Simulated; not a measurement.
Input:

Input:
```yaml
crystal:
  periodic: [false, false, false]
  atoms:
    - {symbol: Hg, position_ang: [0.00000000, 0.00000000, 0.00000000]}
    - {symbol: Cl, position_ang: [-0.00000000, -0.00000000, -2.28483868]}
    - {symbol: Cl, position_ang: [0.00000000, 0.00000000, 2.28483868]}
basis:
  gaussian:
    orbitals: def2-TZVP
hamiltonian:
  xc: {name: SVWN5}
relax: {f_tol: 0.003, max_steps: 100}
```

Task: Predict the final energy.

Result: -1070.81871 Eh (SVWN5/def2-TZVP). The basis has 117 functions.
